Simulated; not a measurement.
Cartesian coordinates in Å:
```
C -1.484 -0.484 -0.381
C -0.194 0.171 -0.874
Si 1.179 0.126 0.347
O 0.741 0.911 1.697
F 2.504 0.768 -0.255
F 1.583 -1.371 0.705
H -2.266 -0.434 -1.142
H -1.861 0.010 0.517
H -1.328 -1.537 -0.137
H 0.161 -0.313 -1.790
H -0.370 1.220 -1.137
H 1.335 0.933 2.448
```

The species carries charge 0 and has multiplicity 1.

**Question.** List the PBE/def2-TZVPP orbital energies in eV. (Estimate.)

**Answer.** The program gave: Occupied: -1781.18, -659.81, -659.81, -510.67, -269.02, -268.97, -138.71, -95.50, -95.48, -95.38, -29.86, -29.33, -25.47, -19.07, -15.64, -14.14, -12.73, -11.82, -11.24, -10.95, -10.70, -10.37, -10.11, -9.70, -9.27, -8.93, -8.66, -8.14, -7.73. Lowest empty: -0.25, 0.61, 1.00, 1.41, 1.83, 2.00, 2.56, 2.92.
